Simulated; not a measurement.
**Nudged elastic band run: BrF2GeH3**

input.yaml

```yaml
crystal:
  periodic: [false, false, false]
  atoms:
    - { symbol: Ge, position_ang: [0.311169, 0.040486, -0.227028] }
    - { symbol: F, position_ang: [-0.137012, 0.404442, 1.421964] }
    - { symbol: H, position_ang: [1.802109, -0.288652, -0.213827] }
    - { symbol: F, position_ang: [0.087449, 1.533897, -1.063313] }
    - { symbol: H, position_ang: [-0.696811, -0.974751, -0.75808] }
    - { symbol: Br, position_ang: [-3.245724, -0.579746, 2.068627] }
    - { symbol: H, position_ang: [-1.92888, -0.017576, 2.038155] }
basis:
  gaussian: { orbitals: def2-SVP }
hamiltonian:
  xc: pbe0
neb:
  order_check: false
  images: 5
  f_tol: 0.05
  max_iterations: 60
  final_atoms:
    - { symbol: Ge, position_ang: [-0.31061812, 0.28608884, -0.25348465] }
    - { symbol: F, position_ang: [-0.30384541, -1.19884513, 2.16774973] }
    - { symbol: H, position_ang: [0.92848049, 0.73982004, 0.50971656] }
    - { symbol: F, position_ang: [-0.35846507, 1.22466275, -1.71514305] }
    - { symbol: H, position_ang: [-0.47519516, -1.17032597, -0.67330485] }
    - { symbol: Br, position_ang: [-2.20416007, 0.94601975, 0.92427591] }
    - { symbol: H, position_ang: [-1.08389666, -0.70932027, 2.30668835] }
  initial_path:
    images:
      - { positions_ang: [[0.311169, 0.040486, -0.227028], [-0.137012, 0.404442, 1.421964], [1.802109, -0.288652, -0.213827], [0.087449, 1.533897, -1.063313], [-0.696811, -0.974751, -0.75808], [-3.245724, -0.579746, 2.068627], [-1.92888, -0.017576, 2.038155]] }
      - { positions_ang: [[0.21404339, 0.01825066, -0.14272071], [-0.11446265, 0.29337159, 1.63184013], [1.70226982, -0.21287281, -0.28403541], [-0.18622504, 1.46319636, -0.9197756], [-0.69734008, -1.0862204, -0.65915099], [-3.02286447, -0.37285642, 1.63294264], [-1.70312097, 0.01523102, 2.00739793]] }
      - { positions_ang: [[0.11691777, -0.00398467, -0.05841342], [-0.0919133, 0.18230118, 1.84171626], [1.60243065, -0.13709362, -0.35424381], [-0.45989908, 1.39249572, -0.7762382], [-0.69786917, -1.19768981, -0.56022198], [-2.80000494, -0.16596684, 1.19725829], [-1.47736194, 0.04803803, 1.97664086]] }
      - { positions_ang: [[0.01979216, -0.02622001, 0.02589386], [-0.06936395, 0.07123077, 2.05159239], [1.50259147, -0.06131442, -0.42445222], [-0.73357312, 1.32179508, -0.6327008], [-0.69839825, -1.30915921, -0.46129297], [-2.57714541, 0.04092274, 0.76157393], [-1.2516029, 0.08084505, 1.9458838]] }
      - { positions_ang: [[-0.0903446, 0.07788294, -0.06723231], [-0.14752444, -0.35212787, 2.0903115], [1.31122114, 0.2057304, -0.11306263], [-0.60853711, 1.28941764, -0.99351488], [-0.62399722, -1.26288146, -0.53196359], [-2.45281696, 0.34262174, 0.81580792], [-1.19570082, -0.18254339, 2.06615198]] }
      - { positions_ang: [[-0.20048136, 0.18198589, -0.16035848], [-0.22568492, -0.7754865, 2.12903062], [1.11985082, 0.47277522, 0.19832696], [-0.48350109, 1.25704019, -1.35432896], [-0.54959619, -1.21660372, -0.60263422], [-2.32848852, 0.64432075, 0.87004192], [-1.13979874, -0.44593183, 2.18642017]] }
      - { positions_ang: [[-0.31061812, 0.28608884, -0.25348465], [-0.30384541, -1.19884513, 2.16774973], [0.92848049, 0.73982004, 0.50971656], [-0.35846507, 1.22466275, -1.71514305], [-0.47519516, -1.17032597, -0.67330485], [-2.20416007, 0.94601975, 0.92427591], [-1.08389666, -0.70932027, 2.30668835]] }
```

Run as:

```bash
$ dft run input.yaml --threads 2 --pin off --max-ram 3072MiB --backend cpu --events-out ev --progress --plain --runs-dir out
```

Output, in part (warnings, iteration lines, the closing report on the highest movable image, with atoms numbered from 0):

```
NEB end point (image 0): max|allowed force component| = 2.505e-2 eV/Å (the criterion of neb.relax_end_points is 1.000e-2)
NEB end point (image 6): max|allowed force component| = 1.758e-2 eV/Å (the criterion of neb.relax_end_points is 1.000e-2)
NEB iter   1: max|band force component| = 4.639e0 eV/Å  barrier→ = 1.8810 eV  barrier← = 2.0498 eV  Δτ_max = 0.2000 Å  (179 SCF iters)
NEB iter   2: max|band force component| = 1.738e0 eV/Å  barrier→ = 1.1235 eV  barrier← = 1.2922 eV  Δτ_max = 0.2000 Å  (147 SCF iters)
NEB iter   3: max|band force component| = 8.477e-1 eV/Å  barrier→ = 0.9691 eV  barrier← = 1.1378 eV  Δτ_max = 0.1801 Å  (145 SCF iters)
NEB iter   4: max|band force component| = 5.913e-1 eV/Å  barrier→ = 0.9526 eV  barrier← = 1.1213 eV  Δτ_max = 0.0673 Å  (143 SCF iters)
NEB iter   5: max|band force component| = 3.820e-1 eV/Å  barrier→ = 0.9083 eV  barrier← = 1.0770 eV  CI = image 3  Δτ_max = 0.1276 Å  (143 SCF iters)
NEB iter   6: max|band force component| = 6.701e-1 eV/Å  barrier→ = 0.9626 eV  barrier← = 1.1313 eV  CI = image 3  Δτ_max = 0.0355 Å  (142 SCF iters)
NEB iter   7: max|band force component| = 2.857e-1 eV/Å  barrier→ = 0.9610 eV  barrier← = 1.1297 eV  CI = image 3  Δτ_max = 0.0270 Å  (144 SCF iters)
NEB iter   8: max|band force component| = 1.556e-1 eV/Å  barrier→ = 0.9604 eV  barrier← = 1.1291 eV  CI = image 3  Δτ_max = 0.0159 Å  (139 SCF iters)
NEB iter   9: max|band force component| = 2.600e-2 eV/Å  barrier→ = 0.9599 eV  barrier← = 1.1287 eV  CI = image 3  Δτ_max = 0.0083 Å  (132 SCF iters)
NEB iter  10: max|band force component| = 2.713e-2 eV/Å  barrier→ = 0.9597 eV  barrier← = 1.1284 eV  CI = image 3  Δτ_max = 0.0000 Å  (164 SCF iters)
Total energy: -132007.71795998 eV, -4851.1941569841 hartree
Atom 0 at    -0.120428    -0.045935    -0.072345 Å, force     0.006074     0.007713     0.005983 eV/Å
Atom 1 at    -0.062351    -0.148997     1.896925 Å, force     0.023845    -0.012749    -0.003661 eV/Å
Atom 2 at     1.390129     0.197180    -0.009269 Å, force     0.003609     0.001950    -0.006248 eV/Å
Atom 3 at    -0.616937     1.290814    -1.055620 Å, force    -0.003338    -0.005253     0.004753 eV/Å
Atom 4 at    -0.604206    -1.402509    -0.568330 Å, force    -0.001135    -0.000030     0.006359 eV/Å
Atom 5 at    -2.611694     0.246149     1.096404 Å, force     0.008731    -0.000749     0.006163 eV/Å
Atom 6 at    -1.182213    -0.018602     1.978733 Å, force    -0.037786     0.009119    -0.013350 eV/Å
Dipole moment:     0.461788    -0.373948    -0.010478 e Å
```

The run converged. The band force fell under the threshold earlier too, but the program's further tests of the path sent the band on. A vibrational analysis at the climbing image gives one clearly imaginary mode, 408i cm⁻¹: a first-order saddle point. The orbitals stay closed-shell, which can raise the energy where a bond breaks towards radicals; this wasn't checked here.

Final band (atoms are numbered from 1 in the order of the input):

```json
{"image": "0", "path coordinate (Å)": "0.00", "energy (eV)": "0.00", "Ge1–F2 (Å)": "1.75", "Br6–H7 (Å)": "1.43", "Ge1–Br6 (Å)": "4.28"}
{"image": "1", "path coordinate (Å)": "0.85", "energy (eV)": "0.01", "Ge1–F2 (Å)": "1.75", "Br6–H7 (Å)": "1.43", "Ge1–Br6 (Å)": "4.03"}
{"image": "2", "path coordinate (Å)": "1.71", "energy (eV)": "0.18", "Ge1–F2 (Å)": "1.77", "Br6–H7 (Å)": "1.45", "Ge1–Br6 (Å)": "3.39"}
{"image": "3", "path coordinate (Å)": "2.55", "energy (eV)": "0.96", "Ge1–F2 (Å)": "1.97", "Br6–H7 (Å)": "1.70", "Ge1–Br6 (Å)": "2.77"}
{"image": "4", "path coordinate (Å)": "3.29", "energy (eV)": "0.41", "Ge1–F2 (Å)": "2.39", "Br6–H7 (Å)": "2.02", "Ge1–Br6 (Å)": "2.43"}
{"image": "5", "path coordinate (Å)": "4.01", "energy (eV)": "-0.07", "Ge1–F2 (Å)": "2.80", "Br6–H7 (Å)": "2.25", "Ge1–Br6 (Å)": "2.34"}
{"image": "6", "path coordinate (Å)": "4.74", "energy (eV)": "-0.17", "Ge1–F2 (Å)": "2.84", "Br6–H7 (Å)": "2.43", "Ge1–Br6 (Å)": "2.33"}
```

Time of the run: 2.1 min on 2 threads of Arm Neoverse V2, with other jobs on the host, peak memory 0.27 GiB.
